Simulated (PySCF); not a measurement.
Isomers of C5H15OPSi.

All values: PBE0/pcSseg-1 (PySCF) at GFN2-xTB geometries, gas phase, one conformer each.

**Question.** Rank by LUMO energy, highest first.
A. `[CH3:1][CH2:2][P:3]([CH2:4][SiH3:5])[CH2:6][O:7][CH3:8]` with C1–C2–P3–C4 71°, C2–P3–C4–Si5 160°, C2–P3–C6–O7 -60°, P3–C6–O7–C8 179°
B. `[CH3:1][CH:2]([CH3:3])[P:4]([CH2:5][OH:6])[CH2:7][SiH3:8]` with C1–C2–P4–C5 168°, C2–P4–C5–O6 -167°, P4–C5–O6–H -62°, C2–P4–C7–Si8 153°
C. `[CH3:1][P@@H:2](=[O:3])[CH2:4][Si:5]([CH3:6])([CH3:7])[CH3:8]` with C1–P2–C4–Si5 180°
D. `[CH3:1][CH2:2][C:3]([CH3:4])([CH3:5])[O:6][SiH2:7][PH2:8]` with C1–C2–C3–C4 59°, C2–C3–O6–Si7 180°, C3–O6–Si7–P8 -175°, O6–Si7–P8–H -87° and 180°
E. `[CH3:1][CH2:2][CH2:3][CH2:4][Si@H:5]([PH2:6])[O:7][CH3:8]` with C1–C2–C3–C4 180°, C2–C3–C4–Si5 -177°, C3–C4–Si5–P6 48°, C4–Si5–P6–H 152° and 59°, C4–Si5–O7–C8 -58°

**Answer.** C (0.99 eV), A (0.85 eV), E (0.67 eV), B (0.54 eV), D (0.37 eV).

**Question.** Rank by HOMO–LUMO gap, highest first.
A. `[CH3:1][P@@H:2](=[O:3])[CH2:4][Si:5]([CH3:6])([CH3:7])[CH3:8]` with C1–P2–C4–Si5 180°
B. `[CH3:1][CH2:2][P:3]([CH2:4][SiH3:5])[CH2:6][O:7][CH3:8]` with C1–C2–P3–C4 71°, C2–P3–C4–Si5 160°, C2–P3–C6–O7 -60°, P3–C6–O7–C8 179°
C. `[CH3:1][CH:2]([CH3:3])[P:4]([CH2:5][OH:6])[CH2:7][SiH3:8]` with C1–C2–P4–C5 168°, C2–P4–C5–O6 -167°, P4–C5–O6–H -62°, C2–P4–C7–Si8 153°
D. `[CH3:1][CH2:2][C:3]([CH3:4])([CH3:5])[O:6][SiH2:7][PH2:8]` with C1–C2–C3–C4 59°, C2–C3–O6–Si7 180°, C3–O6–Si7–P8 -175°, O6–Si7–P8–H -87° and 180°
E. `[CH3:1][CH2:2][CH2:3][CH2:4][Si@H:5]([PH2:6])[O:7][CH3:8]` with C1–C2–C3–C4 180°, C2–C3–C4–Si5 -177°, C3–C4–Si5–P6 48°, C4–Si5–P6–H 152° and 59°, C4–Si5–O7–C8 -58°

**Answer.** A (8.55 eV), E (7.93 eV), D (7.69 eV), B (7.46 eV), C (7.29 eV).

**Question.** Rank by dipole moment, highest first.
A. `[CH3:1][CH:2]([CH3:3])[P:4]([CH2:5][OH:6])[CH2:7][SiH3:8]` with C1–C2–P4–C5 168°, C2–P4–C5–O6 -167°, P4–C5–O6–H -62°, C2–P4–C7–Si8 153°
B. `[CH3:1][P@@H:2](=[O:3])[CH2:4][Si:5]([CH3:6])([CH3:7])[CH3:8]` with C1–P2–C4–Si5 180°
C. `[CH3:1][CH2:2][CH2:3][Si@H:4]([PH2:5])[O:6][CH2:7][CH3:8]` with C1–C2–C3–Si4 -74°, C2–C3–Si4–P5 -77°, C3–Si4–P5–H 152° and 59°, C3–Si4–O6–C7 158°, Si4–O6–C7–C8 -165°
D. `[CH3:1][C:2]([CH3:3])([CH2:4][OH:5])[CH2:6][SiH2:7][PH2:8]` with C1–C2–C4–O5 170°, C2–C4–O5–H 179°, C1–C2–C6–Si7 -62°, C2–C6–Si7–P8 79°, C6–Si7–P8–H 163° and 71°
E. `[CH3:1][CH2:2][P:3]([CH2:4][SiH3:5])[CH2:6][O:7][CH3:8]` with C1–C2–P3–C4 71°, C2–P3–C4–Si5 160°, C2–P3–C6–O7 -60°, P3–C6–O7–C8 179°
F. `[CH3:1][CH2:2][O:3][CH2:4][Si@H:5]([PH2:6])[CH2:7][CH3:8]` with C1–C2–O3–C4 70°, C2–O3–C4–Si5 173°, O3–C4–Si5–P6 -6°, C4–Si5–P6–H -73° and -165°, C4–Si5–C7–C8 -68°

**Answer.** B (3.59 D), F (2.50 D), A (2.11 D), E (1.74 D), D (1.38 D), C (0.78 D).

All values together:

```csv
SMILES,μ (D),HOMO (eV),LUMO (eV),lowest IAO charge (e),highest IAO charge (e),lowest Hirshfeld charge (e),highest Hirshfeld charge (e)
CCOC[Si@H](P)CC,2.50,-6.80,0.78,-0.530 (C),+0.724 (Si),-0.157 (C),+0.313 (Si)
CCC[Si@H](P)OCC,0.78,-7.17,0.51,-0.643 (O),+0.973 (Si),-0.222 (O),+0.366 (Si)
CC(C)P(CO)C[SiH3],2.11,-6.74,0.54,-0.724 (C),+0.611 (Si),-0.205 (C),+0.285 (Si)
CCP(C[SiH3])COC,1.74,-6.61,0.85,-0.723 (C),+0.600 (Si),-0.206 (C),+0.304 (Si)
COC[Si@@H](P)C(C)C,2.41,-7.13,0.75,-0.413 (C),+0.729 (Si),-0.138 (O),+0.310 (Si)
CO[C@H](C)CC[SiH2]P,1.36,-7.22,0.53,-0.536 (C),+0.583 (Si),-0.163 (C),+0.288 (Si)
CCC(C)(C)O[SiH2]P,1.97,-7.32,0.37,-0.650 (O),+0.832 (Si),-0.204 (O),+0.337 (Si)
CC(C)(CO)C[SiH2]P,1.38,-7.23,0.71,-0.556 (O),+0.567 (Si),-0.209 (O),+0.283 (Si)
CCCC[Si@H](P)OC,2.11,-7.26,0.67,-0.640 (O),+0.967 (Si),-0.229 (O),+0.362 (Si)
C[P@@H](=O)C[Si](C)(C)C,3.59,-7.56,0.99,-0.938 (O),+1.435 (P),-0.396 (O),+0.417 (Si)
CO[Si@H](P)C(C)(C)C,0.89,-7.22,0.46,-0.636 (O),+0.956 (Si),-0.219 (O),+0.361 (Si)
```

Conformers: `[CH3:1][CH2:2][O:3][CH2:4][Si@H:5]([PH2:6])[CH2:7][CH3:8]` with C1–C2–O3–C4 70°, C2–O3–C4–Si5 173°, O3–C4–Si5–P6 -6°, C4–Si5–P6–H -73° and -165°, C4–Si5–C7–C8 -68°; `[CH3:1][CH2:2][CH2:3][Si@H:4]([PH2:5])[O:6][CH2:7][CH3:8]` with C1–C2–C3–Si4 -74°, C2–C3–Si4–P5 -77°, C3–Si4–P5–H 152° and 59°, C3–Si4–O6–C7 158°, Si4–O6–C7–C8 -165°; `[CH3:1][CH:2]([CH3:3])[P:4]([CH2:5][OH:6])[CH2:7][SiH3:8]` with C1–C2–P4–C5 168°, C2–P4–C5–O6 -167°, P4–C5–O6–H -62°, C2–P4–C7–Si8 153°; `[CH3:1][CH2:2][P:3]([CH2:4][SiH3:5])[CH2:6][O:7][CH3:8]` with C1–C2–P3–C4 71°, C2–P3–C4–Si5 160°, C2–P3–C6–O7 -60°, P3–C6–O7–C8 179°; `[CH3:1][O:2][CH2:3][Si@@H:4]([PH2:5])[CH:6]([CH3:7])[CH3:8]` with C1–O2–C3–Si4 180°, O2–C3–Si4–P5 -57°, C3–Si4–P5–H 45° and -48°, C3–Si4–C6–C7 174°; `[CH3:1][O:2][C@H:3]([CH3:4])[CH2:5][CH2:6][SiH2:7][PH2:8]` with C1–O2–C3–C4 -169°, O2–C3–C5–C6 53°, C3–C5–C6–Si7 -157°, C5–C6–Si7–P8 47°, C6–Si7–P8–H -97° and 171°; `[CH3:1][CH2:2][C:3]([CH3:4])([CH3:5])[O:6][SiH2:7][PH2:8]` with C1–C2–C3–C4 59°, C2–C3–O6–Si7 180°, C3–O6–Si7–P8 -175°, O6–Si7–P8–H -87° and 180°; `[CH3:1][C:2]([CH3:3])([CH2:4][OH:5])[CH2:6][SiH2:7][PH2:8]` with C1–C2–C4–O5 170°, C2–C4–O5–H 179°, C1–C2–C6–Si7 -62°, C2–C6–Si7–P8 79°, C6–Si7–P8–H 163° and 71°; `[CH3:1][CH2:2][CH2:3][CH2:4][Si@H:5]([PH2:6])[O:7][CH3:8]` with C1–C2–C3–C4 180°, C2–C3–C4–Si5 -177°, C3–C4–Si5–P6 48°, C4–Si5–P6–H 152° and 59°, C4–Si5–O7–C8 -58°; `[CH3:1][P@@H:2](=[O:3])[CH2:4][Si:5]([CH3:6])([CH3:7])[CH3:8]` with C1–P2–C4–Si5 180°; `[CH3:1][O:2][Si@H:3]([PH2:4])[C:5]([CH3:6])([CH3:7])[CH3:8]` with C1–O2–Si3–P4 -41°, O2–Si3–P4–H 176° and 84°.

Cost: 11 timed runs behind this (PBE0/pcSseg-1 NMR shielding; inputs of 23 atoms) needed 48 s to 2.7 min of wall time each (median 57 s), on one thread of Arm Neoverse V1 (where recorded). Some hosts were shared with other jobs, which can slow a run.
